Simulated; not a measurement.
A set of 12 reactions (substitution), with CCSD(T)/CBS values in kJ/mol:

```csv
reaction,ΔE
`C[S][Ti]([OH])([Cl])[Cl]` + `O[SiH2]N[SiH2]Cl` → `CO[SiH2]N[SiH2]Cl` + `[OH][Ti]([SH])([Cl])[Cl]`,49.6
`C=C(C)CC` + `CC(C)(C)S` → `CSC(C)(C)C` + `C=CCC`,18.8
`O=COCO` + `SS` → `O=CSS` + `OCO`,30.2
`C=CBB(C)F` + `F[Si](F)(F)S` → `C=CS[Si](F)(F)F` + `BB(C)F`,68.1
`C/C=C\CC` + `O[Si](F)(Cl)Cl` → `CO[Si](F)(Cl)Cl` + `C/C=C\C`,52.5
`CCC#CCCCCC` + `CCCCCS` → `CCCCCSCCCCC` + `C#CCC`,21.3
`C[O][W]([F])(=[S])=[S]` + `CC(O)F` → `COC(C)F` + `[OH][W]([F])(=[S])=[S]`,2.8
`CCC(C)Cl` + `FB(Cl)[SeH]` → `C[Se]B(F)Cl` + `CC(C)Cl`,-0.8
`[CH3][Al]([CH3])[SnH3]` + `[SH][Mg][SH]` → `C[S][Mg][SH]` + `[CH3][AlH][SnH3]`,78.7
`[AlH2][O]CS` + `[SiH3]S` → `[AlH2][O]CS[SiH3]` + H₂S,-3.2
`CC([SiH3])CCl` + H–F → `CC(F)[SiH3]` + `CCl`,66.2
`C=C(C)C#CC` + `[OH][Al]1[CH2][NH]1` → `C[O][Al]1[CH2][NH]1` + `C#CC(=C)C`,83.0
```

Program: an electronic-structure code. Geometries: PBE0-D4/def2-TZVP. ΔE: electronic, gas phase. CBS: MP2 limit from def2 TZ/QZ plus the TZ coupled-cluster correction, frozen cores. This one scheme is used for every species. Double bonds are as drawn, so ΔE can hold a change between cis and trans. DFT in def2-TZVPP. B3LYP here is the variant with VWN-RPA as its local correlation; programs differ in this. def2 core potentials past Kr. For Mg, Se, Sn, Ti, W outer-core shells are correlated without core-valence functions, which leaves a few kJ/mol of doubt a bond. Scalar relativity is left out up to krypton. Each species was taken in one conformer, which may not be the lowest. Close contacts that the SMILES don't draw, and that count in the energies: S···Al 2.54 Å in `[AlH2][O]CS`; S···Al 2.50 Å in `[AlH2][O]CS[SiH3]`.

Task: Give the mean, mean absolute and largest difference (level minus CCSD(T)/CBS, kJ/mol) for: PBE-D4, r2SCAN-D4, B3LYP-D4, ωB97X-V, B2PLYP, HF/def2-TZVPP, MP2/def2-TZVPP, SCS-MP2/def2-TZVPP, CCSD/def2-TZVPP, CCSD(T)/def2-TZVPP, MP2/def2-QZVPP, SCS-MP2/def2-QZVPP, HF/CBS(def2), CCSD/CBS(def2). (An estimate is asked.)

Result: the program gave:
| level | mean | mean absolute | largest |
| --- | --- | --- | --- |
| PBE-D4 | -2.4 | 4.2 | -13.4 |
| r2SCAN-D4 | -1.3 | 3.4 | -16.1 |
| B3LYP-D4 | -3.7 | 5.0 | -18.8 |
| ωB97X-V | -2.5 | 5.3 | -18.1 |
| B2PLYP | -0.9 | 4.7 | -18.5 |
| HF/def2-TZVPP | -1.8 | 13.2 | -37.2 |
| MP2/def2-TZVPP | 2.7 | 3.2 | 11.8 |
| SCS-MP2/def2-TZVPP | 0.1 | 2.4 | 5.3 |
| CCSD/def2-TZVPP | 0.4 | 4.0 | -8.7 |
| CCSD(T)/def2-TZVPP | 0.3 | 2.2 | -5.1 |
| MP2/def2-QZVPP | 2.5 | 3.8 | 13.4 |
| SCS-MP2/def2-QZVPP | 0.0 | 1.5 | 4.1 |
| HF/CBS(def2) | -2.0 | 13.3 | -37.3 |
| CCSD/CBS(def2) | 0.2 | 2.0 | -4.2 |

The largest T1 diagnostic in the set is 0.026, for `[OH][Ti]([SH])([Cl])[Cl]` (customary mark 0.02).

CCSD(T)/CBS is a level of theory with its own doubt, and the functionals carry their triple-zeta basis error, so these figures describe this set and don't rank the functionals.

Wall-clock times of runs on species here (2 to 33 atoms): PBE-D4/def2-TZVPP single point (48 runs), 0.2 to 12 s each on 2 to 11 threads, plus one NVIDIA H100 GPU for 7 of the runs; B3LYP-D4/def2-TZVPP single point (48 runs), 0.25 to 9.6 s each on 2 to 11 threads, plus one NVIDIA H100 GPU for 7 of the runs; wB97X-V/def2-TZVPP single point (48 runs), 0.4 to 18 s each on 2 to 11 threads, plus one NVIDIA H100 GPU for 7 of the runs; CCSD(T)/def2-QZVPP single point (8 runs), 0.75 s to 2.1 min each on 2 to 4 threads, plus one NVIDIA H100 GPU for 3 of the runs; PBE0-D4/def2-TZVP relaxation (48 runs), 0.6 s to 2.1 min each on 2 to 11 threads, plus one NVIDIA H100 GPU for 7 of the runs; PBE0-D4/def2-TZVP vibrational analysis (32 runs), 1.2 s to 5.1 min each on 2 to 8 threads. They ran on various AMD EPYC, Arm Neoverse and Intel Xeon processors (where recorded). Some hosts and some GPUs were shared, and the program was a development build.
